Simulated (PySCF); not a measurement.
One of the candidates below gave these computed data.

All candidates are C9H7NS.

- 13C NMR: chemical shifts (computed TMS as zero) by class: 157.4 (1 C), 155.4 (1 C), 153.6 (1 C), 142.5 (1 C), 134.8 (1 C), 133.8 (1 C), 133.0 (1 C), 125.7 (1 C), 123.5 (1 C) ppm [GIAO PBE0/pcSseg-1]
- NMR, other nuclei: isotropic shieldings of nuclei other than C and H, by class: -73 (1 N), 293 (1 S) ppm [GIAO PBE0/pcSseg-1]
- 1H NMR: chemical shifts (computed TMS as zero) by class: 8.89 (1 H), 8.57 (1 H), 7.90 (1 H), 7.78 (1 H), 7.27 (1 H), 7.19 (1 H), 7.16 (1 H) ppm [GIAO PBE0/pcSseg-1]
- Dipole: 1.19 D [PBE0/pcSseg-1]
- Rotational structure: rotational constants A, B, C: 2.838, 0.633, 0.517 GHz [GFN2-xTB]

Electronic properties: PySCF, gas phase, density fitting. Levels stand in brackets. One conformer (not necessarily the lowest) at the GFN2-xTB geometry, without solvent, vibrations or thermal averaging. NMR values are class means; diastereotopic atoms form classes of their own.

**Question.** Which candidate is it?
A. `Sc1ccc2cnccc2c1`
B. `c1ccc(-c2cccs2)nc1`
C. `c1cc(-c2ccsc2)ccn1`

**Answer.** B. It is `c1ccc(-c2cccs2)nc1`. Numbering: `[cH:1]1[cH:2][cH:3][c:4](-[c:5]2[cH:6][cH:7][cH:8][s:9]2)[n:10][cH:11]1`. Its formula, C9H7NS, gives 7 degrees of unsaturation: 2 rings and 5 π bonds in the structure found (Kekulé form). 9 carbons fall into 9 classes; from least to most shielded: substituted aromatic carbon [C4] (157.4 ppm), aromatic CH next to a ring nitrogen [C11] (155.4 ppm), substituted aromatic carbon [C5] (153.6 ppm), aromatic CH carbon [C2] (142.5 ppm), aromatic CH next to a ring sulfur [C8] (134.8 ppm), aromatic CH carbon [C6] (133.8 ppm), aromatic CH carbon [C7] (133.0 ppm), aromatic CH carbon [C1] (125.7 ppm), aromatic CH carbon [C3] (123.5 ppm). Hydrogen classes from least to most shielded: 1 H on an aromatic CH next to a ring nitrogen, C11 (8.89 ppm), 1 H on an aromatic CH carbon, C6 (8.57 ppm), 1 H on an aromatic CH carbon, C2 (7.90 ppm), 1 H on an aromatic CH carbon, C3 (7.78 ppm), 1 H on an aromatic CH carbon, C7 (7.27 ppm), 1 H on an aromatic CH next to a ring sulfur, C8 (7.19 ppm), 1 H on an aromatic CH carbon, C1 (7.16 ppm). The other shieldings belong to: -73 ppm, pyridine-type nitrogen [N10]; 293 ppm, thiophene-type sulfur [S9]. The optimised geometry has point group Cs and is an asymmetric top.

The others, at the same levels:
- `c1cc(-c2ccsc2)ccn1` fails: it has 7 carbon classes against 9; its computed 13C shifts are 156.6 (2 C), 148.3 (1 C), 146.5 (1 C), 135.9 (1 C), 131.8 (1 C), 131.1 (1 C), 125.9 (2 C) ppm, 1H shifts are 9.03 (2 H), 7.56 (2 H), 7.54 (1 H), 7.49 (1 H), 7.35 (1 H) ppm and rotational constant A is 3.304 GHz (against 2.838 GHz).
- `Sc1ccc2cnccc2c1` fails: its computed 13C shifts are 157.4 (1 C), 151.3 (1 C), 146.0 (1 C), 141.0 (1 C), 134.2 (1 C), 129.4 (1 C), 129.1 (1 C), 127.6 (1 C), 123.3 (1 C) ppm, 1H shifts are 9.39 (1 H), 9.00 (1 H), 8.07 (1 H), 7.72 (1 H), 7.61 (1 H), 7.55 (1 H), 4.02 (1 H) ppm and smallest rotational constant is 0.490 GHz (against 0.517 GHz).

Each candidate is one conformer, not necessarily the lowest. Dipoles, sizes and rotational constants follow the conformer. The torsions of the flexible species, by atom-mapped SMILES:
- `[cH:1]1[cH:2][cH:3][c:4](-[c:5]2[cH:6][cH:7][cH:8][s:9]2)[n:10][cH:11]1`: C3–C4–C5–C6 180°
- `[cH:1]1[cH:2][c:3](-[c:4]2[cH:5][cH:6][s:7][cH:8]2)[cH:9][cH:10][n:11]1`: C2–C3–C4–C5 149°
- `[SH:1][c:2]1[cH:3][cH:4][c:5]2[cH:6][n:7][cH:8][cH:9][c:10]2[cH:11]1`: H–S1–C2–C3 180°

Run times: 3 timed runs behind this (PBE0/pcSseg-1 NMR shielding; inputs of 18 atoms) took 37 to 68 s of wall time each, on one thread (processor not recorded).
